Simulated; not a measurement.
Consider the hydrogenolysis of the Si–C bond: `C#C[SiH](OC)OC` + H₂ → `CO[SiH2]OC` + `C#C`.

Calculated with an electronic-structure code (gas phase, PBE0-D4/def2-TZVP geometries, no zero-point term in ΔE). CBS: MP2 limit from def2 TZ/QZ plus the TZ coupled-cluster correction, frozen cores. This one scheme is used for every species. DFT in def2-TZVPP. Each species was taken in one conformer, which may not be the lowest.

| species | B2PLYP energy (Eh) |
| --- | --- |
| `C#C[SiH](OC)OC` | -596.97643 |
| H₂ | -1.16991 |
| `CO[SiH2]OC` | -520.84522 |
| `C#C` | -77.29287 |

Question: Work out ΔE.

Answer: ΔE = (-520.84522) + (-77.29287) − (-596.97643) − (-1.16991) = 0.00825 Eh = +21.7 kJ/mol. CCSD(T)/CBS gives +26.5 kJ/mol.

Largest T1 diagnostic among the species: 0.013.

In def2-TZVPP, CCSD(T) changes the Hartree–Fock value by +18.6 kJ/mol (the triples alone add +4.9 kJ/mol) and MP2 changes it by +26.1 kJ/mol. The D4 term adds +11.1 kJ/mol with B3LYP and +6.4 kJ/mol with PBE0; it sums over pairs of atoms, weighted by their polarisabilities, and B3LYP, whose exchange is more repulsive, gets the larger term.

B3LYP here is the variant with VWN-RPA as its local correlation; programs differ in this.

Wall-clock times of runs on species here: PBE0-D4/def2-TZVP relaxation (4 runs), 0.15 to 53 s each. They ran on 2 to 4 threads of AMD EPYC 7R13 or Intel Xeon Platinum 8259CL (where recorded), plus one NVIDIA H100 GPU for one of the runs. Some shared hosts and GPUs; development build.
